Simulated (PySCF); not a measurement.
PySCF input file for Ti(OH)3(NH2) (H5NO3Ti), SMILES [NH2][Ti]([OH])([OH])[OH], multiplicity 1, CAM-B3LYP/def2-TZVP. Geometry: B3LYP-D3(BJ)/def2-SVP. The multiplicity is an assumed one; no other spin state was optimised. The structure was generated by enumeration; whether it is a known compound was not checked. One conformer was computed; it need not be the lowest.

```python
import numpy as np
from pyscf import gto, scf, dft, lo
from pyscf.data import radii
from pyscf.prop.polarizability import rks as pol

mol = gto.M(
    atom='''
    Ti    0.03202556    0.02249682   -0.00667292
    O     1.40677248   -0.46739641   -1.06607889
    H     2.26117466   -0.82899035   -0.80123294
    O     0.53044182    0.40380616    1.67799516
    H     0.52498465    1.25422276    2.13342541
    O    -0.76266385    1.46805379   -0.73881247
    H    -1.68197933    1.55996852   -1.01451356
    N    -1.17539170   -1.41582759    0.08050315
    H    -1.25737168   -2.14548225   -0.62503954
    H    -1.72003222   -1.65956408    0.90581263
    ''',
    basis='def2-TZVP',
    charge=0,
    spin=0,
    max_memory=1600,
    verbose=4,
)
mf = dft.RKS(mol, xc='cam-b3lyp').density_fit(auxbasis='def2-universal-jkfit')
mf.grids.level = 3
mf.conv_tol = 1e-10
mf.max_cycle = 100
mf.kernel()
mf.analyze()

# [left out here: the lines that compute and print the populations, bond orders and multipoles]
```

Output:

```
PySCF version 2.14.0

[INPUT] verbose = 4
[INPUT] num. atoms = 10
[INPUT] num. electrons = 58
[INPUT] charge = 0
[INPUT] spin (= nelec alpha-beta = 2S) = 0
[INPUT] symmetry False subgroup None
[INPUT] Mole.unit = angstrom
[INPUT] Symbol           X                Y                Z      unit          X                Y                Z       unit  Magmom
[INPUT]  1 Ti     0.032025560000   0.022496820000  -0.006672920000 AA    0.060519537386   0.042512828474  -0.012609991251 Bohr   0.0
[INPUT]  2 O      1.406772480000  -0.467396410000  -1.066078890000 AA    2.658414706775  -0.883251206505  -2.014597129280 Bohr   0.0
[INPUT]  3 H      2.261174660000  -0.828990350000  -0.801232940000 AA    4.273000827207  -1.566564721407  -1.514110818580 Bohr   0.0
[INPUT]  4 O      0.530441820000   0.403806160000   1.677995160000 AA    1.002389764816   0.763083049812   3.170951290746 Bohr   0.0
[INPUT]  5 H      0.524984650000   1.254222760000   2.133425410000 AA    0.992077208101   2.370137515596   4.031589732088 Bohr   0.0
[INPUT]  6 O     -0.762663850000   1.468053790000  -0.738812470000 AA   -1.441225801606   2.774219599230  -1.396153225713 Bohr   0.0
[INPUT]  7 H     -1.681979330000   1.559968520000  -1.014513560000 AA   -3.178480280879   2.947913265743  -1.917152778058 Bohr   0.0
[INPUT]  8 N     -1.175391700000  -1.415827590000   0.080503150000 AA   -2.221168402087  -2.675526384703   0.152128905665 Bohr   0.0
[INPUT]  9 H     -1.257371680000  -2.145482250000  -0.625039540000 AA   -2.376088111984  -4.054373857616  -1.181153547624 Bohr   0.0
[INPUT] 10 H     -1.720032220000  -1.659564080000   0.905812630000 AA   -3.250389821228  -3.136121597366   1.711737790872 Bohr   0.0

nuclear repulsion = 324.805184673895
number of shells = 79
number of NR pGTOs = 316
number of NR cGTOs = 199
basis = def2-TZVP
ecp = {}


******** <class 'pyscf.df.df_jk.DFRKS'> ********
method = DFRKS
initial guess = minao
damping factor = 0
level_shift factor = 0
DIIS = <class 'pyscf.scf.diis.CDIIS'>
[...]
MO #145 energy= 3.89538984537728   occ= 0
MO #146 energy= 3.9223691446786    occ= 0
MO #147 energy= 3.92729305370634   occ= 0
MO #148 energy= 4.16715318365132   occ= 0
MO #149 energy= 4.34051257721869   occ= 0
MO #150 energy= 4.34992062573827   occ= 0
MO #151 energy= 4.47200628426526   occ= 0
MO #152 energy= 4.53359306526738   occ= 0
MO #153 energy= 4.72907861352257   occ= 0
MO #154 energy= 4.82878701029946   occ= 0
MO #155 energy= 4.83462099922609   occ= 0
MO #156 energy= 5.00600058325306   occ= 0
MO #157 energy= 5.1727736321671    occ= 0
MO #158 energy= 5.19600217029069   occ= 0
MO #159 energy= 5.20008584066922   occ= 0
MO #160 energy= 5.21066839653135   occ= 0
MO #161 energy= 5.21363189947773   occ= 0
MO #162 energy= 5.21578557291885   occ= 0
MO #163 energy= 5.22656254231839   occ= 0
MO #164 energy= 5.29236868052913   occ= 0
MO #165 energy= 5.31750833907687   occ= 0
MO #166 energy= 5.32404479639767   occ= 0
MO #167 energy= 5.37069504165281   occ= 0
MO #168 energy= 5.38962303804916   occ= 0
MO #169 energy= 5.4104931206072    occ= 0
MO #170 energy= 5.42912776903534   occ= 0
MO #171 energy= 5.47983062618029   occ= 0
MO #172 energy= 5.50433740517385   occ= 0
MO #173 energy= 5.52071947473792   occ= 0
MO #174 energy= 5.62492784321591   occ= 0
MO #175 energy= 5.68822583973886   occ= 0
MO #176 energy= 5.71156944404649   occ= 0
MO #177 energy= 5.74755162298065   occ= 0
MO #178 energy= 6.2483508367343    occ= 0
MO #179 energy= 6.2761061401604    occ= 0
MO #180 energy= 6.28009255620751   occ= 0
MO #181 energy= 6.36231732373658   occ= 0
MO #182 energy= 6.38463649984923   occ= 0
MO #183 energy= 6.41777572996538   occ= 0
MO #184 energy= 6.42952935092206   occ= 0
MO #185 energy= 6.45006618330546   occ= 0
MO #186 energy= 6.50461605168438   occ= 0
MO #187 energy= 6.53905968849494   occ= 0
MO #188 energy= 6.6160368863977    occ= 0
MO #189 energy= 6.67144941056663   occ= 0
MO #190 energy= 6.84644504390412   occ= 0
MO #191 energy= 6.94751595381354   occ= 0
MO #192 energy= 6.95341795510304   occ= 0
MO #193 energy= 7.08289962340784   occ= 0
MO #194 energy= 7.11122983390908   occ= 0
MO #195 energy= 7.13302840302747   occ= 0
MO #196 energy= 31.69293819125     occ= 0
MO #197 energy= 43.5393043492997   occ= 0
MO #198 energy= 43.5894275609107   occ= 0
MO #199 energy= 43.5934968351755   occ= 0
 ** Mulliken pop on meta-lowdin orthogonal AOs  **
 ** Mulliken pop  **
pop of  0 Ti 1s           2.00000
pop of  0 Ti 2s           1.99984
pop of  0 Ti 3s           1.99988
pop of  0 Ti 4s           0.30436
pop of  0 Ti 5s           0.00304
pop of  0 Ti 6s           0.00022
pop of  0 Ti 2px          1.99996
pop of  0 Ti 2py          1.99996
pop of  0 Ti 2pz          1.99996
pop of  0 Ti 3px          1.99898
pop of  0 Ti 3py          1.99896
pop of  0 Ti 3pz          1.99884
pop of  0 Ti 4px          0.01224
pop of  0 Ti 4py          0.01031
pop of  0 Ti 4pz          0.00721
pop of  0 Ti 5px          0.00133
pop of  0 Ti 5py          0.00136
pop of  0 Ti 5pz          0.00133
pop of  0 Ti 3dxy         0.53033
pop of  0 Ti 3dyz         0.38421
pop of  0 Ti 3dz^2        0.43127
pop of  0 Ti 3dxz         0.39476
pop of  0 Ti 3dx2-y2      0.41674
pop of  0 Ti 4dxy         0.00328
pop of  0 Ti 4dyz         0.00235
pop of  0 Ti 4dz^2        0.00331
pop of  0 Ti 4dxz         0.00372
pop of  0 Ti 4dx2-y2      0.00397
pop of  0 Ti 5dxy         0.00080
pop of  0 Ti 5dyz         0.00068
pop of  0 Ti 5dz^2        0.00056
pop of  0 Ti 5dxz         0.00078
pop of  0 Ti 5dx2-y2      0.00114
pop of  0 Ti 6dxy         0.00030
pop of  0 Ti 6dyz         0.00033
pop of  0 Ti 6dz^2        0.00035
pop of  0 Ti 6dxz         0.00052
pop of  0 Ti 6dx2-y2      0.00041
pop of  0 Ti 4f-3         0.00125
pop of  0 Ti 4f-2         0.00100
pop of  0 Ti 4f-1         0.00121
pop of  0 Ti 4f+0         0.00096
pop of  0 Ti 4f+1         0.00116
pop of  0 Ti 4f+2         0.00094
pop of  0 Ti 4f+3         0.00107
pop of  1 O 1s            1.99995
pop of  1 O 2s            1.68527
pop of  1 O 3s            0.00407
pop of  1 O 4s            0.00055
pop of  1 O 5s            0.00003
pop of  1 O 2px           1.49584
pop of  1 O 2py           1.75766
pop of  1 O 2pz           1.77524
pop of  1 O 3px           0.00384
pop of  1 O 3py           0.00601
pop of  1 O 3pz           0.00573
pop of  1 O 4px           0.00029
pop of  1 O 4py           0.00015
pop of  1 O 4pz           0.00020
pop of  1 O 3dxy          0.00116
pop of  1 O 3dyz          0.00137
pop of  1 O 3dz^2         0.00162
pop of  1 O 3dxz          0.00191
pop of  1 O 3dx2-y2       0.00104
pop of  1 O 4dxy          0.00006
pop of  1 O 4dyz          0.00011
pop of  1 O 4dz^2         0.00011
pop of  1 O 4dxz          0.00012
pop of  1 O 4dx2-y2       0.00006
pop of  1 O 4f-3          0.00034
pop of  1 O 4f-2          0.00010
pop of  1 O 4f-1          0.00002
pop of  1 O 4f+0          0.00006
pop of  1 O 4f+1          0.00011
pop of  1 O 4f+2          0.00011
pop of  1 O 4f+3          0.00017
pop of  2 H 1s            0.63263
pop of  2 H 2s            0.00786
pop of  2 H 3s            0.00600
pop of  2 H 2px           0.00077
pop of  2 H 2py           0.00137
pop of  2 H 2pz           0.00151
pop of  3 O 1s            1.99995
pop of  3 O 2s            1.68304
pop of  3 O 3s            0.00399
pop of  3 O 4s            0.00057
pop of  3 O 5s            0.00003
pop of  3 O 2px           1.81019
pop of  3 O 2py           1.57720
pop of  3 O 2pz           1.64337
pop of  3 O 3px           0.00692
pop of  3 O 3py           0.00419
pop of  3 O 3pz           0.00458
pop of  3 O 4px           0.00013
pop of  3 O 4py           0.00032
pop of  3 O 4pz           0.00020
pop of  3 O 3dxy          0.00074
pop of  3 O 3dyz          0.00211
pop of  3 O 3dz^2         0.00091
pop of  3 O 3dxz          0.00053
pop of  3 O 3dx2-y2       0.00258
pop of  3 O 4dxy          0.00005
pop of  3 O 4dyz          0.00010
pop of  3 O 4dz^2         0.00007
pop of  3 O 4dxz          0.00006
pop of  3 O 4dx2-y2       0.00015
pop of  3 O 4f-3          0.00018
pop of  3 O 4f-2          0.00006
pop of  3 O 4f-1          0.00010
pop of  3 O 4f+0          0.00016
pop of  3 O 4f+1          0.00004
pop of  3 O 4f+2          0.00034
pop of  3 O 4f+3          0.00004
pop of  4 H 1s            0.62843
pop of  4 H 2s            0.00764
pop of  4 H 3s            0.00609
pop of  4 H 2px           0.00147
pop of  4 H 2py           0.00094
pop of  4 H 2pz           0.00114
pop of  5 O 1s            1.99995
pop of  5 O 2s            1.68560
pop of  5 O 3s            0.00457
pop of  5 O 4s            0.00064
pop of  5 O 5s            0.00003
pop of  5 O 2px           1.51253
pop of  5 O 2py           1.74396
pop of  5 O 2pz           1.77441
pop of  5 O 3px           0.00391
pop of  5 O 3py           0.00536
pop of  5 O 3pz           0.00642
pop of  5 O 4px           0.00037
pop of  5 O 4py           0.00019
pop of  5 O 4pz           0.00012
pop of  5 O 3dxy          0.00103
pop of  5 O 3dyz          0.00084
pop of  5 O 3dz^2         0.00110
pop of  5 O 3dxz          0.00106
pop of  5 O 3dx2-y2       0.00300
pop of  5 O 4dxy          0.00008
pop of  5 O 4dyz          0.00008
pop of  5 O 4dz^2         0.00009
pop of  5 O 4dxz          0.00005
pop of  5 O 4dx2-y2       0.00014
pop of  5 O 4f-3          0.00009
pop of  5 O 4f-2          0.00007
pop of  5 O 4f-1          0.00004
pop of  5 O 4f+0          0.00012
pop of  5 O 4f+1          0.00015
pop of  5 O 4f+2          0.00020
pop of  5 O 4f+3          0.00026
pop of  6 H 1s            0.63113
pop of  6 H 2s            0.00826
pop of  6 H 3s            0.00603
pop of  6 H 2px           0.00077
pop of  6 H 2py           0.00142
pop of  6 H 2pz           0.00145
pop of  7 N 1s            1.99992
pop of  7 N 2s            1.39189
pop of  7 N 3s            0.00420
pop of  7 N 4s            0.00066
pop of  7 N 5s            0.00005
pop of  7 N 2px           1.55373
pop of  7 N 2py           1.47026
pop of  7 N 2pz           1.29851
pop of  7 N 3px           0.01862
pop of  7 N 3py           0.01215
pop of  7 N 3pz           0.00588
pop of  7 N 4px           0.00127
pop of  7 N 4py           0.00084
pop of  7 N 4pz           0.00062
pop of  7 N 3dxy          0.00077
pop of  7 N 3dyz          0.00119
pop of  7 N 3dz^2         0.00046
pop of  7 N 3dxz          0.00105
pop of  7 N 3dx2-y2       0.00045
pop of  7 N 4dxy          0.00005
pop of  7 N 4dyz          0.00008
pop of  7 N 4dz^2         0.00002
pop of  7 N 4dxz          0.00007
pop of  7 N 4dx2-y2       0.00007
pop of  7 N 4f-3          0.00014
pop of  7 N 4f-2          0.00018
pop of  7 N 4f-1          0.00029
pop of  7 N 4f+0          0.00007
pop of  7 N 4f+1          0.00032
pop of  7 N 4f+2          0.00036
pop of  7 N 4f+3          0.00011
pop of  8 H 1s            0.75511
pop of  8 H 2s            0.00496
pop of  8 H 3s            0.00363
pop of  8 H 2px           0.00096
pop of  8 H 2py           0.00084
pop of  8 H 2pz           0.00061
pop of  9 H 1s            0.75585
pop of  9 H 2s            0.00496
pop of  9 H 3s            0.00361
pop of  9 H 2px           0.00108
pop of  9 H 2py           0.00065
pop of  9 H 2pz           0.00071
 [note: PySCF takes these on meta-Lowdin orbitals]
 ** Mulliken atomic charges  **
charge of    0Ti =      1.47480
charge of    1O =     -0.74328
charge of    2H =      0.34986
charge of    3O =     -0.74292
charge of    4H =      0.35429
charge of    5O =     -0.74645
charge of    6H =      0.35094
charge of    7N =     -0.76429
charge of    8H =      0.23390
charge of    9H =      0.23314
Dipole moment(X, Y, Z, Debye): -1.04905, -0.60681,  1.05349
Mulliken charges [ 1.5099 -0.7216  0.3249 -0.7171  0.3313 -0.7175  0.3273 -0.8139  0.2386
  0.2382] spin [0. 0. 0. 0. 0. 0. 0. 0. 0. 0.]
lowdin charges [ 0.3524 -0.2719  0.1708 -0.2694  0.1736 -0.2769  0.1697 -0.3574  0.1546
  0.1544] spin [0. 0. 0. 0. 0. 0. 0. 0. 0. 0.]
meta_lowdin charges [ 1.4748 -0.7433  0.3499 -0.7429  0.3543 -0.7464  0.3509 -0.7643  0.2339
  0.2331] spin [0. 0. 0. 0. 0. 0. 0. 0. 0. 0.]
IAO charges [ 1.5395 -0.768   0.3658 -0.7682  0.3702 -0.771   0.3673 -0.8631  0.2642
  0.2633] spin [0. 0. 0. 0. 0. 0. 0. 0. 0. 0.]
bond order Ti1-O2: Mayer 0.988, Wiberg (Lowdin) 1.532
bond order O2-H3: Mayer 0.883, Wiberg (Lowdin) 1.055
bond order Ti1-O4: Mayer 1.008, Wiberg (Lowdin) 1.552
bond order O4-H5: Mayer 0.880, Wiberg (Lowdin) 1.053
bond order Ti1-O6: Mayer 0.997, Wiberg (Lowdin) 1.522
bond order O6-H7: Mayer 0.883, Wiberg (Lowdin) 1.057
bond order Ti1-N8: Mayer 1.017, Wiberg (Lowdin) 1.490
bond order N8-H9: Mayer 0.921, Wiberg (Lowdin) 0.976
bond order N8-H10: Mayer 0.919, Wiberg (Lowdin) 0.976
dipole / D [-1.0491 -0.6068  1.0535] traceless quadrupole (Buckingham) / D A [[ 6.177  -0.7639  1.9196]
 [-0.7639  0.0532  5.6438]
 [ 1.9196  5.6438 -6.2301]]
ESP charges [ 1.4921 -0.7571  0.4118 -0.8207  0.4455 -0.8391  0.4495 -1.2362  0.4282
  0.426 ]
Isotropic polarizability 53.4474099928
Polarizability anisotropy 4.78683633886
 [note: in bohr^3; PySCF takes this from the diagonal elements only, so it depends on the orientation. The off-diagonal ones (xy 1.78, xz -0.05, yz 1.05) make the rotationally invariant anisotropy larger]
```

The run converged.

Cost: about 100 core-seconds (a rough figure).
